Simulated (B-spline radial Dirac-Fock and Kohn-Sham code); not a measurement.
Level of theory: the independent-particle Dirac-Slater model, thresholds from Dirac-Fock; a radial B-spline solver. Kinetic energies are from the vacuum level. Open shells are spread statistically over j, without multiplet splitting. Without correlation, outer binding energies are uncertain by a few eV, most for open f shells.

**Question.** A free atom or ion in its tabulated ground configuration is ionised with Cu Kα (8047.8 eV) photons and gives these photoelectron lines. Identify it and assign the lines.

```csv
kinetic energy (eV),relative cross section
2483.2,100.0
7316.4,7.0
7424.7,1.3
7431.6,2.4
7886.1,1.1
7919.9,0.19
7920.8,0.35
```

**Answer.** V⁵⁺, [Ne] 3s2 3p6. Binding energies are hν less the kinetic energy: 1s 5564.6 eV, 2s 731.4 eV, 2p1/2 623.1 eV, 2p3/2 616.2 eV, 3s 161.7 eV, 3p1/2 127.9 eV, 3p3/2 127.0 eV.

**Question.** A free atom or ion in its tabulated ground configuration is ionised with 2010 eV photons and gives these photoelectron lines. Identify it and assign the lines.

```tsv
kinetic energy (eV)	relative cross section
193.0	69.3
251.4	100.0
1414.5	3.2
1515.1	3.8
1578.0	8.5
1743.3	9.4
1754.8	13.4
1910.5	0.59
1942.0	0.59
1950.8	1.2
1961.8	3.7
1963.6	4.6
1987.3	0.18
1987.9	0.25
```

**Answer.** Ta²⁺, [Xe] 4f14 5d3. Binding energies are hν less the kinetic energy: 3d3/2 1817.0 eV, 3d5/2 1758.6 eV, 4s 595.5 eV, 4p1/2 494.9 eV, 4p3/2 432.0 eV, 4d3/2 266.7 eV, 4d5/2 255.2 eV, 5s 99.54 eV, 5p1/2 67.97 eV, 5p3/2 59.18 eV, 4f5/2 48.23 eV, 4f7/2 46.35 eV, 5d3/2 22.67 eV, 5d5/2 22.11 eV.

**Question.** A free atom or ion in its tabulated ground configuration is ionised with 6000 eV photons and gives these photoelectron lines. Identify it and assign the lines.

```
kinetic energy (eV)  relative cross section
              666.8                    75.3
              979.5                   100.0
             3725.9                     3.8
             3942.7                     4.8
             4415.9                    13.2
             4753.0                    14.2
             4835.0                    18.7
             5280.0                     6.9
             5302.6                     8.3
             5448.8                     1.2
             5541.8                     1.5
             5666.2                     3.6
             5803.0                     3.1
             5821.5                     4.1
             5944.9                    0.28
             5966.2                    0.55
             5977.0                    0.98
             5979.9                     1.2
             5993.0                   0.028
```

**Answer.** Rf, [Rn] 5f14 6d2 7s2. Binding energies are hν less the kinetic energy: 3d3/2 5333.2 eV, 3d5/2 5020.5 eV, 4s 2274.1 eV, 4p1/2 2057.3 eV, 4p3/2 1584.1 eV, 4d3/2 1247.0 eV, 4d5/2 1165.0 eV, 4f5/2 720.0 eV, 4f7/2 697.4 eV, 5s 551.2 eV, 5p1/2 458.2 eV, 5p3/2 333.8 eV, 5d3/2 197.0 eV, 5d5/2 178.5 eV, 6p1/2 55.10 eV, 6p3/2 33.79 eV, 5f5/2 22.98 eV, 5f7/2 20.08 eV, 7s 6.98 eV.

Values without a named source are computed, but for edge energies of neutral atoms, which are taken from tables.

One of the runs behind this took 10 s (wall time) on one thread of Arm Neoverse N1. The host was shared, so the time is rough.
